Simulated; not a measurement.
One change: `C[SiH2][N]([GeH3])[SiH](C)C` becomes `CC[N]([GeH3])[SiH](C)C`.

PBE0-D4/def2-TZVP geometries, multiplicity 1. Each molecule was computed in one conformer, which needn't be the lowest.

Scalar relativity is left out up to krypton.

| property | `C[SiH2][N]([GeH3])[SiH](C)C` |
| --- | --- |
| HOMO energy (B3LYP/def2-TZVPP) / eV | -6.86 |
| size of the dipole moment (B3LYP/def2-TZVPP) / D | 0.84 |
| HOMO energy (PBE0/def2-TZVPP) / eV | -7.07 |
| size of the dipole moment (PBE/def2-TZVPP) / D | 0.85 |
| LUMO energy (B3LYP/def2-TZVPP) / eV | 0.16 |
| HOMO–LUMO gap (B3LYP/def2-TZVPP) / eV | 7.02 |

What does the change do to each property? (An estimate is asked.)

The calculation gave: 
```tsv
property	`CC[N]([GeH3])[SiH](C)C`	shift
HOMO energy (B3LYP/def2-TZVPP) / eV	-6.29	0.57
size of the dipole moment (B3LYP/def2-TZVPP) / D	0.34	-0.50
HOMO energy (PBE0/def2-TZVPP) / eV	-6.50	0.57
size of the dipole moment (PBE/def2-TZVPP) / D	0.35	-0.50
LUMO energy (B3LYP/def2-TZVPP) / eV	0.44	0.28
HOMO–LUMO gap (B3LYP/def2-TZVPP) / eV	6.73	-0.29
```

With PBE0 the HOMO rises by 0.57 eV and the LUMO rises by 0.36 eV, so the gap narrows by about 0.21 eV. PBE moves the HOMO by 0.59 eV and ωB97M-V by 0.54 eV. Dipoles are sizes alone; their direction can turn.

Positive LUMOs are unbound, so they and the gaps depend on the basis.

B3LYP here is the variant with VWN-RPA as its local correlation; programs differ in this.

Wall-clock times of runs on species here (22 atoms): wB97M-V/def2-TZVPP single point (2 runs), 3.9 to 14 s each; B97M-V/def2-TZVPP single point (2 runs), 3.5 to 22 s each; PBE0-D4/def2-TZVPP single point (2 runs), 2.4 to 24 s each; PBE0-D4/def2-TZVP relaxation (2 runs), 26 to 62 s each. They ran on one NVIDIA H100 GPU, with 4 to 5 threads of AMD EPYC 7R13. The hosts and some GPUs were shared, and the program was a development build.
